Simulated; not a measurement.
System: sum formula H10O4Br, net charge 1, singlet state. It need not be the lowest isomer of its formula. 
Geometry from a B3LYP-D3(BJ)/def2-TZVP optimisation:
```xyz
15

Br     0.3042     0.1674     2.1158
H      0.4630     1.5069     2.5875
O     -0.2878     0.2738    -2.2209
H     -0.4299    -0.5043    -2.8551
H      0.6248     0.2526    -1.7675
O      1.9519     0.1794    -1.0046
H      2.7813     0.5592    -1.3175
H      1.9429     0.2308    -0.0384
O     -2.1071     0.4633    -0.4435
H     -1.8307     0.4947     0.4832
H     -2.9303     0.9586    -0.5280
O     -0.6520    -1.6259    -3.8939
H     -0.6970    -2.5760    -3.7388
H     -0.7719    -1.4738    -4.8384
H     -1.0382     0.3689    -1.5376
```
Charge +1, spin multiplicity 1.

Total electronic energies in hartree. Correlated levels leave the core frozen unless marked. Spin-orbit coupling is left out. The frozen core is the preceding noble-gas configuration, with the filled d and f shells of earlier blocks. Non-relativistic. CBS(X,Y): correlation extrapolated as X^-3; Hartree-Fock from the larger set.

```tsv
level	program	energy (Eh)
HF/cc-pVTZ	unnamed code	-2877.67502
HF/cc-pVQZ	unnamed code	-2877.70353
PBE-D3(BJ)/def2-TZVPD	unnamed code + dftd3	-2880.30648
B3LYP-D3(BJ)/def2-TZVPD	unnamed code + dftd3	-2881.06874
B3LYP-D4/def2-TZVPD	unnamed code + dftd4	-2881.06580
PBE-QIDH/def2-TZVPD	unnamed code	-2879.99924
RI-MP2/cc-pVTZ	unnamed code	-2878.91338
SCS-MP2/STO-3G	unnamed code	-2845.83986
CCSD(T)/CBS(cc-pVTZ,cc-pVQZ)	unnamed code	-2879.1882
```

Totals of different functionals don't rank their quality; only differences between species are comparable.
